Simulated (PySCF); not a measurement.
Predicted microwave data (PBE0/pcSseg-1 in PySCF (dipole) on a GFN2-xTB geometry, gas phase) for one isomer of C8H6OS:

* Rotational constants: A = 3507, B = 490.8, C = 431.7 MHz
* Dipole components: |μa| = 3.73 D, |μb| = 1.93 D, |μc| = 0.00 D
* Inertial defect: -3.13 u·Å²
* κ: -0.96

Problem. Which structure is it? (One computed conformer of each.)
A. `CC(=O)C#Cc1cccs1`
B. `[cH:1]1[cH:2][o:3][c:4](-[c:5]2[cH:6][cH:7][cH:8][s:9]2)[cH:10]1` with O3–C4–C5–C6 0°
C. `[OH:1][c:2]1[cH:3][cH:4][c:5]2[cH:6][s:7][cH:8][c:9]2[cH:10]1` with H–O1–C2–C3 180°

Solution. A. It is CC(=O)C#Cc1cccs1, a near-prolate asymmetric top, point group Cs. The candidates at the same level (rigid rotor, commonest isotopes):

```
           SMILES  A (MHz)  B (MHz)  C (MHz)  μa (D)  μb (D)  μc (D)  Δ (u·Å²)  point group                        rotor
 CC(=O)C#Cc1cccs1     3507    490.8    431.7    3.73    1.93    0.00     -3.13           Cs  near-prolate asymmetric top
c1coc(-c2cccs2)c1     3420    775.6    632.2    0.18    0.01    0.00      0.00           Cs               asymmetric top
   Oc1ccc2cscc2c1     3331    780.1    632.1    0.06    0.88    0.00      0.00           Cs               asymmetric top
```

`Oc1ccc2cscc2c1` has B 59 % too high; `c1coc(-c2cccs2)c1` has B 58 % too high. In the right answer the mirror of this Cs structure is the ab plane, so μc vanishes by symmetry. No structure here is proved a minimum.

Run times: 3 timed runs behind this (PBE0/pcSseg-1 NMR shielding; inputs of 16 atoms) took 31 to 45 s of wall time each, on one thread (processor not recorded).
